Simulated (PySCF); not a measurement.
Intended: C₃H₁₀Si (SMILES C[SiH](C)C), singlet, geometry from GFN2-xTB, PBE0/6-31G, IEF-PCM(water) (PySCF).

Here is a job for PySCF.
```python
from pyscf import gto, scf, dft, solvent

mol = gto.Mole()
mol.atom = '''
    Si    0.04073386    0.17469617    0.35760769
    C    -0.93632647    1.32546107   -0.80177407
    C     1.76177314   -0.16137959   -0.38276361
    C    -0.89668414   -1.46959913    0.55913497
    H     0.19093871    0.81888293    1.67627503
    H    -1.06720294    0.88307136   -1.78560862
    H    -1.92471659    1.53808017   -0.40553043
    H    -0.42708050    2.27506278   -0.93614693
    H     2.34594781   -0.81535313    0.25769678
    H     1.69096143   -0.63686916   -1.35727020
    H     2.32361540    0.75923791   -0.50896835
    H    -1.02667810   -1.97421212   -0.39440320
    H    -1.88430148   -1.31146644    0.98190793
    H    -0.36433298   -2.14907487    1.21795656
'''
mol.basis = '6-31g'
mol.verbose = 4
mol.build()

mf = dft.RKS(mol)
mf.xc = 'pbe0'
mf.PCM()
mf.kernel()
```

It wrote (shortened):

```
PySCF version 2.14.0

[INPUT] verbose = 4
[INPUT] num. atoms = 14
[INPUT] num. electrons = 42
[INPUT] charge = 0
[INPUT] spin (= nelec alpha-beta = 2S) = 0
[INPUT] symmetry False subgroup None
[INPUT] Mole.unit = angstrom
[INPUT] Symbol           X                Y                Z      unit          X                Y                Z       unit  Magmom
[INPUT]  1 Si     0.040733860000   0.174696170000   0.357607690000 AA    0.076975839396   0.330127916310   0.675780594138 Bohr   0.0
[INPUT]  2 C     -0.936326470000   1.325461070000  -0.801774070000 AA   -1.769400591481   2.504758411073  -1.515133406078 Bohr   0.0
[INPUT]  3 C      1.761773140000  -0.161379590000  -0.382763610000 AA    3.329268728215  -0.304963227195  -0.723318393350 Bohr   0.0
[INPUT]  4 C     -0.896684140000  -1.469599130000   0.559134970000 AA   -1.694487444841  -2.777139868599   1.056611959967 Bohr   0.0
[INPUT]  5 H      0.190938710000   0.818882930000   1.676275030000 AA    0.360821868478   1.547464465781   3.167700716147 Bohr   0.0
[INPUT]  6 H     -1.067202940000   0.883071360000  -1.785608620000 AA   -2.016721275931   1.668763018847  -3.374311257463 Bohr   0.0
[INPUT]  7 H     -1.924716590000   1.538080170000  -0.405530430000 AA   -3.637187222507   2.906550278924  -0.766341447877 Bohr   0.0
[INPUT]  8 H     -0.427080500000   2.275062780000  -0.936146930000 AA   -0.807065178142   4.299245570392  -1.769061310052 Bohr   0.0
[INPUT]  9 H      2.345947810000  -0.815353130000   0.257696780000 AA    4.433198863423  -1.540794110507   0.486976337382 Bohr   0.0
[INPUT] 10 H      1.690961430000  -0.636869160000  -1.357270200000 AA    3.195453989903  -1.203508289582  -2.564868955034 Bohr   0.0
[INPUT] 11 H      2.323615400000   0.759237910000  -0.508968350000 AA    4.390996724822   1.434751713287  -0.961810787572 Bohr   0.0
[INPUT] 12 H     -1.026678100000  -1.974212120000  -0.394403200000 AA   -1.940140427089  -3.730720218597  -0.745314030652 Bohr   0.0
[INPUT] 13 H     -1.884301480000  -1.311466440000   0.981907930000 AA   -3.560813733313  -2.478312393158   1.855537067239 Bohr   0.0
[INPUT] 14 H     -0.364332980000  -2.149074870000   1.217956560000 AA   -0.688489550347  -4.061162925485   2.301604330017 Bohr   0.0

nuclear repulsion = 173.767961748012
number of shells = 42
number of NR pGTOs = 152
number of NR cGTOs = 60
basis = 6-31g
ecp = {}

******** <class 'pyscf.dft.rks.RKS'> ********
method = RKS
initial guess = minao
damping factor = 0
level_shift factor = 0
DIIS = <class 'pyscf.scf.diis.CDIIS'>
diis_start_cycle = 1
diis_space = 8
diis_damp = 0
SCF conv_tol = 1e-09
SCF conv_tol_grad = None
SCF max_cycles = 50
direct_scf = True
direct_scf_tol = 1e-13
XC library pyscf.dft.libxc version 7.1.2
    S. Lehtola, C. Steigemann, M. J. T. Oliveira, and M. A. L. Marques,  SoftwareX 7, 1–5 (2018)
XC functionals = pbe0
    C. Adamo and V. Barone,  J. Chem. Phys. 110, 6158 (1999)
    M. Ernzerhof and G. E. Scuseria,  J. Chem. Phys. 110, 5029 (1999)
radial grids:
    Treutler-Ahlrichs [JCP 102, 346 (1995); DOI:10.1063/1.469408] (M4) radial grids

becke partition: Becke, JCP 88, 2547 (1988); DOI:10.1063/1.454033
pruning grids: <function nwchem_prune>
grids dens level: 3
symmetrized grids: False
atomic radii adjust function: <function treutler_atomic_radii_adjust>
small_rho_cutoff = 0
Set gradient conv threshold to 3.16228e-05
Initial guess from minao.
tot grids = 159616
init E= -409.437388737368
  HOMO = -0.35344497029139  LUMO = 0.0315582743556171  gap/eV = 10.47647
cycle= 1 E= -409.443620295642  delta_E= -0.00623  |g|= 0.485  |ddm|= 2.95
  HOMO = -0.250183015345485  LUMO = 0.111020911835674  gap/eV = 9.82886
cycle= 2 E= -409.4325139553  delta_E= 0.0111  |g|= 0.516  |ddm|= 0.876
  HOMO = -0.3098635764845  LUMO = 0.0891672397478236  gap/eV = 10.85818
cycle= 3 E= -409.505817704516  delta_E= -0.0733  |g|= 0.0123  |ddm|= 0.468
  HOMO = -0.308114804612233  LUMO = 0.0893082896575361  gap/eV = 10.81443
cycle= 4 E= -409.505874067827  delta_E= -5.64e-05  |g|= 0.00307  |ddm|= 0.029
  HOMO = -0.308507959553544  LUMO = 0.089375746163036  gap/eV = 10.82697
cycle= 5 E= -409.505878215146  delta_E= -4.15e-06  |g|= 0.000347  |ddm|= 0.00672
  HOMO = -0.308456384013371  LUMO = 0.0894255176087838  gap/eV = 10.82692
cycle= 6 E= -409.505878262663  delta_E= -4.75e-08  |g|= 8.71e-05  |ddm|= 0.000779
  HOMO = -0.308478545345928  LUMO = 0.0894074081328659  gap/eV = 10.82703
cycle= 7 E= -409.505878265753  delta_E= -3.09e-09  |g|= 9.9e-06  |ddm|= 0.000185
  HOMO = -0.308477325596323  LUMO = 0.0894081506988468  gap/eV = 10.82702
cycle= 8 E= -409.505878265793  delta_E= -3.93e-11  |g|= 5.88e-07  |ddm|= 2.02e-05
  HOMO = -0.308477214366915  LUMO = 0.0894082232431517  gap/eV = 10.82701
Extra cycle  E= -409.505878265793  delta_E=    0  |g|= 4.18e-07  |ddm|= 1.67e-06
converged SCF energy = -409.505878265793
```

### Question
Why isn't this the intended calculation, and what should change?

### Answer
mf.PCM() returns a new object, which wasn't kept. The run ends without an error, but with the wrong result: -409.50588 Eh against -409.50747 Eh for the correct input (1.00 kcal/mol). Mend: mf = mf.PCM().
```diff
 mf.xc = 'pbe0'
-mf.PCM()
+mf = mf.PCM()
+mf.with_solvent.method = 'IEF-PCM'
+mf.with_solvent.eps = 78.3553
 mf.kernel()
```
